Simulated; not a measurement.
All-electron atom: Rg in [Rn] 5f14 6d10 7s(up 0.75, down 0.25) (fractional occupations, a model configuration). All-electron calculation, scalar-relativistic Kohn-Sham, LDA (Slater exchange, Perdew-Wang correlation), spin-polarised, spherical densities, finite nucleus; Fermi nuclear charge, rms radius 6.05 fm (estimated from 0.836 A^(1/3) + 0.57 fm). Program: a radial shooting solver on a logarithmic mesh with Libxc functionals.

Unscreened Slater integrals over Kohn-Sham orbitals (hartree). They are taken over the spin-up orbitals.

integral,value
"F0(6d,6d)",0.48862
"F2(6d,6d)",0.25276
"F4(6d,6d)",0.16686
"F0(6d,7s)",0.39748
"G2(6d,7s)",0.14372
"F0(6d,6p)",0.57749
"F2(6d,6p)",0.27233
"G1(6d,6p)",0.29914
"G3(6d,6p)",0.18748
"F0(7s,7s)",0.35207
"F0(7s,6p)",0.43392
"G1(7s,6p)",0.046052
"F0(6p,6p)",0.75093
"F2(6p,6p)",0.41079

Cost: the calculation behind this took 0.38 s on one thread (processor not recorded).
